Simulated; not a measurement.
Consider the redistribution: `N[SiH](O)C=S` + `N[SiH](Cl)BO` → `N[Si@H](Cl)[Si@@H](N)O` + `OBC=S`.

Computed with an electronic-structure code on PBE0-D4/def2-TZVP structures; ΔE is electronic, products minus reactants. CBS: MP2 limit from def2 TZ/QZ plus the TZ coupled-cluster correction, frozen cores. Functionals use def2-TZVPP. One conformer a species, not always the lowest.

```json
{"level": "PBE-D4", "ΔE (kcal/mol)": "-8.2"}
{"level": "PBE0-D4", "ΔE (kcal/mol)": "-7.6"}
{"level": "ωB97X-V", "ΔE (kcal/mol)": "-6.4"}
{"level": "CCSD/def2-TZVPP", "ΔE (kcal/mol)": "-5.7"}
{"level": "HF/def2-QZVPP", "ΔE (kcal/mol)": "-4.5"}
{"level": "MP2/def2-QZVPP", "ΔE (kcal/mol)": "-6.1"}
{"level": "HF/CBS(def2)", "ΔE (kcal/mol)": "-4.5"}
{"level": "CCSD/CBS(def2)", "ΔE (kcal/mol)": "-5.7"}
```

Question: What does CCSD(T)/CBS give? (Estimate.)

Answer: the program gave: -6.0 kcal/mol. The listed levels differ from it by -2.2, -1.6, -0.4, 0.3, 1.5, -0.1, 1.5, 0.3 kcal/mol.

Largest T1 diagnostic among the species: 0.016.

In def2-TZVPP, CCSD(T) changes the Hartree–Fock value by −1.4 kcal/mol (the triples alone add −0.3 kcal/mol) and MP2 changes it by −1.4 kcal/mol.

CCSD(T)/CBS has its own doubt, a few kJ/mol and more with outer-core shells, so smaller differences from it don't rank the levels.

Wall-clock times of runs on species here (7 to 13 atoms): PBE-D4/def2-TZVPP single point (4 runs), 2.4 to 9.5 s each on 2 to 4 threads, plus one NVIDIA H100 GPU for one of the runs; PBE0-D4/def2-TZVP vibrational analysis (2 runs), 80 s to 2.3 min each on 2 to 4 threads. They ran on AMD EPYC 7R13 or Arm Neoverse V1. The hosts and some GPUs were shared, so the times are rough. The program was a development build.
